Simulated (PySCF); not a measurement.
Core levels of Nb(NMe)(NH2)3, CH$_{9}$N$_{4}$Nb

Bonds: Nb1-N2 1.752 Å, Nb1-N7 1.995 Å, Nb1-N10 1.994 Å, Nb1-N13 1.995 Å, N2-C3 1.416 Å. C3 carries H4, H5, H6; N7 carries H8, H9; N10 carries H11, H12; N13 carries H14, H15.

[PySCF integrals, density fitting: core levels; PBE0/pcSseg-1 (x2c-TZVPall-2c with s functions decontracted on Nb), gas phase, finite nuclei, PBE0-D3(BJ)/def2-SVP geometry]

Spinor energies are not binding energies: they lack relaxation and carry the functional's self-interaction error, while the splittings of deep shells compare well with spectra.

Task: List the spinor energies −ε of Nb1 between 25 eV and 9 keV with their spin–orbit splittings (spin–orbit X2C-1e with SNSO screening).

Result: 
```tsv
shell	−ε (eV)	splitting (eV)
2s	2658.1	
2p1/2	2437.2	95.59
2p3/2	2341.6	
3s	452.9	
3p1/2	369.4	15.71
3p3/2	353.7	
3d3/2	206.42	2.85
3d5/2	203.57	
4s	63.49	
4p1/2	39.84	2.14
4p3/2	37.70
```

The PySCF run behind this (15 atoms in its input) needed 8.4 min of wall time on one thread of Arm Neoverse N1, with a peak memory of 1.5 GiB. The host was shared with other jobs.
